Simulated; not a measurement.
Ideal-gas functions of BrHInO, SMILES `[OH][In][Br]` radical at 298.15 K and 1 bar, from a frequency run at PBE0-D4/def2-TZVP.

Molar mass 211.73 g/mol, point group Cs (symmetry number 1), electronic degeneracy 2, moments of inertia 40.423, 366.797, 407.221 u Å². Harmonic wavenumbers (cm⁻¹, unscaled): 97, 231, 253, 548, 759, 3870.

Use S(trans) = R[1.5 ln M + 2.5 ln T − 1.1517]; rotational temperatures θ = 24.2544 K / I; S(rot) = R[ln(√π/σ · √(T³/θAθBθC)) + 1.5]; for each mode x = 1.438777 ν̃/T, S = R[x/(eˣ − 1) − ln(1 − e⁻ˣ)] and H = RT x/(eˣ − 1); 1 cm⁻¹ = 0.0119627 kJ/mol; R = 8.31446 J/(mol·K).

Task: By hand: the entropy, in J/(mol·K).

Result: Translation 175.6. Rotation: θ = 0.6, 0.0661, 0.0596 K, giving 113.4. Vibration, mode by mode: 14.70, 7.83, 7.15, 2.29, 1.02, 0.00, in all 33.0. Electronic 5.8. Sum 327.8 J/(mol·K).

Task: By hand: H − E and G − E in kJ/mol, counted from the electronic energy.

Result: Zero-point energy ½ × 5758 × 0.0119627 = 34.4; thermal vibration 5.3; translation, rotation and pV give 4 RT = 9.9. H − E = 49.6 kJ/mol, and G − E = 49.6 − 298.15 × 327.8/1000 = -48.1 kJ/mol.

Vibration gives 10 % of the entropy, 14.7 J/(mol·K) of it from the mode under 150 cm⁻¹: soft modes count most, and the harmonic formula is weakest for them. The sum counts one conformer and one mirror image; others add a mixing term.

Wall times of runs on this molecule (4 atoms): PBE0-D4/def2-TZVP relaxation, 42 s; PBE0-D4/def2-TZVP vibrational analysis, 2.3 min. They ran on 2 threads (processor not recorded). The program was a development build.
